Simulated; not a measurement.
Polarisability of the hassium ion Hs2+, [Rn] 5f14 6d5 7s1, at imaginary frequency. All-electron calculation, scalar-relativistic Kohn-Sham, LDA (Slater exchange, Perdew-Wang correlation), spin-polarised, spherical densities, finite nucleus; open shells are filled with parallel spins first (spin-orbit coupling, left out, can overturn this in heavy ions); Fermi nuclear charge, rms radius 5.97 fm (estimated from 0.836 A^(1/3) + 0.57 fm). Program: a radial shooting solver on a logarithmic mesh with Libxc functionals. Response by self-consistent Sternheimer equations with the Hartree and adiabatic LDA kernel, the relativistic mass of each level held fixed and spin-orbit coupling left out.

w (hartree),alpha1(iw) (bohr^3)
0.00266,17.74
0.0143,17.72
0.0360,17.65
0.0697,17.41
0.118,16.85
0.186,15.74
0.280,13.95
0.413,11.58
0.605,8.958
0.892,6.455
1.35,4.295
2.12,2.582
3.59,1.344
6.94,0.5436
17.5,0.1265

Static values: alpha1 = 17.74 bohr^3 (2.629 angstrom^3; uncoupled 30.57). C6 = 155.9, triple-dipole C9 = 1867 atomic units. One-pole (London) frequency 4 C6 / (3 alpha1^2) = 0.661 hartree, against 0.901 for minus the highest occupied eigenvalue.

Time and hardware: the run behind this took 5.8 s of wall time on one thread (processor not recorded).
